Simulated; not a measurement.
Species: Bk80+. Configuration: [Ne] 3s2 3p5. Method: Dirac Kohn-Sham, PBE, spin-unpolarised, spherical densities, point nucleus; open shells fill j = l - 1/2 first; computed with a radial shooting solver on a logarithmic mesh with Libxc functionals.

Radial electron density D(r) = 4 pi r^2 rho(r):

```
   r/bohr * D(r) (the largest magnitude, 171, reaches the edge; | marks zero)
 0.001217 |            *
 0.001511 |               *
 0.001875 |                    *
 0.002327 |                         *
 0.002888 |                              *
 0.003556 |                                    *
 0.004413 |                                         *
 0.005477 |                                             *
 0.006798 |                                                *
 0.008437 |                                                 *
  0.01047 |                                               *
  0.01289 |                                            *
    0.016 |                                         *
  0.01986 |                                          *
  0.02465 |                                              *
  0.03059 |                                                    *
  0.03796 |                                                      *
  0.04674 |                                                *
  0.05801 |                                   *
    0.072 |                        *
  0.08936 |                    *
   0.1109 |                      *
   0.1365 |                   *
   0.1695 |           *
   0.2103 |   *
    0.261 |*
    0.324 *
   0.4021 *
```

D(r) has 3 maxima, at r = 0.00785, 0.0362, 0.114 bohr, and minima at 0.0173, 0.0872 bohr, inside which lie 2.16, 10.59 electrons.

Cost: the run behind this took 0.07 s on one thread (processor not recorded).
